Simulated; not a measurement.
Reactions of CH$_{2}$BF$_{3}$, SMILES `BC(F)(F)F`.

Program: an electronic-structure code. Geometries: PBE0-D4/def2-TZVP. ΔE: electronic, gas phase. CBS: MP2 limit from def2 TZ/QZ plus the TZ coupled-cluster correction, frozen cores. This one scheme is used for every species, atoms too. DFT in def2-TZVPP. B3LYP here is the variant with VWN-RPA as its local correlation; programs differ in this. No spin–orbit coupling; open shells (•) take unrestricted orbitals. Spin–orbit coupling would lower the free atoms: a little for B, C, F. Bonds to Ge are less sure, by a few kJ/mol each and by 10 to 20 or more in all where they break to atoms, as the def2 sets lack core-valence functions. Scalar relativity is left out up to krypton. Each species was taken in one conformer, which may not be the lowest.

```csv
reaction,HF/CBS(def2) (kJ/mol),CCSD/CBS(def2) (kJ/mol),B3LYP-D4 (kJ/mol)
`BC(F)(F)F` → `[BH2]`• + `F[C](F)F`•,328,442,430
`BC(F)(F)F` + `[NH2][GeH3]` → `B[NH][GeH3]` + trifluoromethane,-168,-169,-171
`BC(F)(F)F` + `C/C=N/C(=O)O` → `BN=CC` + `O=C(O)C(F)(F)F`,-74,-95,-106
`BC(F)(F)F` + `BNCC=C` → `BN(B)CC=C` + trifluoromethane,-119,-120,-118
`BC(F)(F)F` + `C[SiH2]BN` → `BBN` + `C[SiH2]C(F)(F)F`,8,8,5
`BC(F)(F)F` + H₂ → `BC(F)F` + H–F,-42,-49,-37
`BC(F)(F)F` + `C[SiH](S)Cl` → `BS[SiH](C)Cl` + trifluoromethane,-103,-111,-112
`BC(F)(F)F` → B• + C• + 3 F• + 2 H•,1869,2551,2603
`BC(F)(F)F` + `CB(F)CCl` → `BCB(C)F` + `FC(F)(F)Cl`,-23,-33,-33
`BC(F)(F)F` + `C=C[SiH2]N` → `BN[SiH2]C=C` + trifluoromethane,-163,-163,-164
```

Question: Give the CCSD(T)/CBS values in the same order. (An estimate is asked.)

Answer: Computed: 450, -170, -98, -121, 8, -45, -115, 2599, -35, -165 kJ/mol.

Largest T1 diagnostic: 0.016, for `C/C=N/C(=O)O`.

Wall times of runs on species here (2 to 15 atoms): PBE0-D4/def2-TZVPP single point (24 runs), 0.05 to 6.5 s each; B3LYP-D4/def2-TZVPP single point (24 runs), 0.1 to 11 s each; PBE0-D4/def2-TZVP relaxation (24 runs), 0.15 to 64 s each; CCSD(T)/def2-TZVPP single point (24 runs), 0.1 s to 12 min each; PBE0-D4/def2-TZVP vibrational analysis (22 runs), 0.15 s to 5.3 min each. They ran on 2 to 4 threads of various AMD EPYC and Arm Neoverse processors (where recorded). Some hosts were shared, and the program was a development build.
